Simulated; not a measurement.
Tc (SMILES [Tc]), sextet (core potentials on Tc); HF/def2-SVP.

This input is right and runs as meant.

Input for the program:
Input:
```yaml
crystal:
  periodic: [false, false, false]
  atoms:
    - {symbol: Tc, position_ang: [0.00000000, 0.00000000, 0.00000000]}
basis:
  gaussian:
    orbitals: def2-SVP
hamiltonian:
  xc: hf
magnetization: {spin_polarized: true, initial_magnetization: 5}
```

It converges to -80.09132 Eh.

Edit:
Input:
```diff
   atoms:
-    - {symbol: Tc, position_ang: [0.00000000, 0.00000000, 0.00000000]}
+    - {symbol: Tc, position: [0.00000000, 0.00000000, 0.00000000]}
 basis:
```

**Question.** What does the program do after this edit?

**Answer.** position was typed without its unit. The program stops before any SCF cycle: `Error: invalid value for 'crystal.atoms': an atom of a molecule in open space has symbol and position_ang alone`.

Edit:
```diff
   xc: hf
+total_charge: 1
 magnetization: {spin_polarized: true, initial_magnetization: 5}
```

**Question.** What does the program do after this edit?

**Answer.** The charge was typed as 1. The program stops before any SCF cycle: `Error: a molecule whose nuclei and cores have a total charge of 15 cannot have a net charge of 1 together with 5 unpaired electrons`.

Edit:
```diff
 crystal:
-  periodic: [false, false, false]
+  periodic: [true, true, true]
   atoms:
```

**Question.** What does the program do after this edit?

**Answer.** periodic was left true beside a Gaussian basis. The program stops before any SCF cycle: `Error: YAML parse error: error: line 2 column 3: crystal: missing field 'lattice' (a structure is typed as 'lattice' and 'atoms', a molecule's as 'atoms' in Å alone, or read from a run's directory, 'checkpoint')`.

Edit:
```diff
 magnetization: {spin_polarized: true, initial_magnetization: 5}
+kpoints:
+  mp_grid: {grid: [1, 1, 1]}
```

**Question.** Predict the outcome of the edited job.

**Answer.** A plane-wave key was typed in a Gaussian-basis run. The program stops before any SCF cycle: `Error: invalid value for 'basis.gaussian': such a run doesn't read kpoints; remove what it names`.
